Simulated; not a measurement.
Results of a calculation; reference values are marked as such.
Neutral flerovium, 114 electrons, occupied as [Rn] 5f14 6d10 7s2 7p2 (a chosen configuration; the ground configuration is not known).

Code: a radial shooting solver on a logarithmic mesh with Libxc functionals. Model: Dirac Kohn-Sham, PBE, spin-unpolarised, spherical densities, finite nucleus; open shells fill j = l - 1/2 first; Fermi nuclear charge, rms radius 6.1 fm (estimated from 0.836 A^(1/3) + 0.57 fm).

Energy parts (eV):
total: -1353664.04
kinetic: 1973328.11
electron-nucleus: -3786734.91
Hartree: 479598.31
exchange-correlation: -19855.54

Orbitals (lengths in bohr, moments of r in powers of bohr; <r^-3> diverges for s and p1/2; r(max) is where P^2 peaks; r(90%) holds 90 % of the orbital's charge):
| orbital | occ. | eigenvalue (eV) | r(max) | <1/r> | <r^-3> | r(90%) | small-component weight |
|---|---|---|---|---|---|---|---|
| 1s1/2 | 2 | -200917.2 | 0.005021 | 194.8 | - | 0.0182 | 2.15e-01 |
| 2s1/2 | 2 | -41181.59 | 0.03342 | 52.58 | - | 0.0631 | 5.35e-02 |
| 2p1/2 | 2 | -40230.38 | 0.02144 | 53.62 | - | 0.0528 | 5.44e-02 |
| 2p3/2 | 4 | -28217.14 | 0.03385 | 29.37 | 79450 | 0.0713 | 4.04e-02 |
| 3s1/2 | 2 | -11077.88 | 0.09661 | 18.30 | - | 0.154 | 1.88e-02 |
| 3p1/2 | 2 | -10589.71 | 0.08752 | 18.45 | - | 0.146 | 1.90e-02 |
| 3p3/2 | 4 | -7676.596 | 0.1115 | 12.00 | 21790 | 0.180 | 1.48e-02 |
| 3d3/2 | 4 | -6890.052 | 0.08411 | 11.90 | 3954 | 0.159 | 1.47e-02 |
| 3d5/2 | 6 | -6404.213 | 0.08990 | 10.98 | 2586 | 0.167 | 1.39e-02 |
| 4s1/2 | 2 | -3190.561 | 0.2142 | 7.752 | - | 0.319 | 7.37e-03 |
| 4p1/2 | 2 | -2946.373 | 0.2081 | 7.708 | - | 0.316 | 7.32e-03 |
| 4p3/2 | 4 | -2111.700 | 0.2518 | 5.523 | 6446 | 0.377 | 5.71e-03 |
| 4d3/2 | 4 | -1727.626 | 0.2377 | 5.355 | 1148 | 0.373 | 5.48e-03 |
| 4d5/2 | 6 | -1595.580 | 0.2488 | 5.027 | 722.6 | 0.389 | 5.15e-03 |
| 4f5/2 | 6 | -1092.261 | 0.2028 | 4.816 | 197.8 | 0.370 | 4.80e-03 |
| 4f7/2 | 8 | -1053.188 | 0.2075 | 4.694 | 178.4 | 0.377 | 4.66e-03 |
| 5s1/2 | 2 | -840.6288 | 0.4259 | 3.580 | - | 0.616 | 2.82e-03 |
| 5p1/2 | 2 | -729.6770 | 0.4287 | 3.488 | - | 0.629 | 2.72e-03 |
| 5p3/2 | 4 | -487.8353 | 0.5100 | 2.642 | 1861 | 0.750 | 2.06e-03 |
| 5d3/2 | 4 | -325.1310 | 0.5255 | 2.442 | 301.5 | 0.804 | 1.82e-03 |
| 5d5/2 | 6 | -291.3296 | 0.5480 | 2.306 | 185.6 | 0.840 | 1.69e-03 |
| 6s1/2 | 2 | -157.9405 | 0.8380 | 1.605 | - | 1.24 | 8.64e-04 |
| 6p1/2 | 2 | -116.8088 | 0.8756 | 1.497 | - | 1.33 | 7.69e-04 |
| 5f5/2 | 6 | -98.3777 | 0.5840 | 1.949 | 38.57 | 0.999 | 1.26e-03 |
| 5f7/2 | 8 | -91.0080 | 0.5960 | 1.898 | 34.18 | 1.02 | 1.21e-03 |
| 6p3/2 | 4 | -64.2848 | 1.067 | 1.131 | 376.7 | 1.66 | 5.08e-04 |
| 6d3/2 | 4 | -17.0456 | 1.258 | 0.8718 | 39.85 | 2.23 | 3.08e-04 |
| 7s1/2 | 2 | -13.1880 | 1.907 | 0.5861 | - | 3.23 | 1.38e-04 |
| 6d5/2 | 6 | -12.7866 | 1.335 | 0.8031 | 22.55 | 2.43 | 2.64e-04 |
| 7p1/2 | 2 | -4.9199 | 2.250 | 0.4580 | - | 4.30 | 8.13e-05 |
| 7p3/2 | 0 | -1.4051 | 3.280 | 0.2881 | 17.39 | 6.97 | 2.91e-05 |

The highest occupied level is 7p1/2 at -4.920 eV. Summed over all electrons, <r^2> = 83.73 bohr^2, which gives a Langevin (diamagnetic) susceptibility term of -66.3 x 10^-6 cm^3/mol.

Cost: the run behind this needed 0.24 s on one thread (processor not recorded).
